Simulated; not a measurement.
Species: Rf7+. Configuration: [Rn] 5f11 (the NIST ground configuration). Calculated with a radial shooting solver on a logarithmic mesh with Libxc functionals: Dirac Kohn-Sham, PBEsol, spin-unpolarised, spherical densities, finite nucleus; open shells fill j = l - 1/2 first; Fermi nuclear charge, rms radius 5.95 fm (estimated from 0.836 A^(1/3) + 0.57 fm).

Spin-orbit splittings of the eigenvalues, e(l+1/2) - e(l-1/2), with zeta = 2 splitting/(2l+1) and mean radii in bohr:

| shell | occ. | splitting (eV) | zeta (eV) | <r> j=l-1/2 | <r> j=l+1/2 |
|---|---|---|---|---|---|
| 2p | 6 | ? | ? | 0.03663 | 0.04864 |
| 3p | 6 | 1708 | 1139 | 0.1130 | 0.1344 |
| 3d | 10 | 317.4 | 126.9 | 0.1151 | 0.1211 |
| 4p | 6 | 472.0 | 314.7 | 0.2575 | 0.2977 |
| 4d | 10 | 81.70 | 32.68 | 0.2903 | 0.3016 |
| 4f | 14 | 23.23 | 6.637 | 0.2825 | 0.2878 |
| 5p | 6 | 127.6 | 85.04 | 0.5378 | 0.6196 |
| 5d | 10 | 18.88 | 7.552 | 0.6672 | 0.6934 |
| 5f | 11 | 3.419 | 0.9769 | 0.8581 | 0.8768 |
| 6p | 6 | 25.56 | 17.04 | 1.179 | 1.370 |

Estimate the 2p splitting.

Answer. 7188 eV (zeta = 4792 eV).

Cost: the calculation behind this took 0.18 s on one thread (processor not recorded).
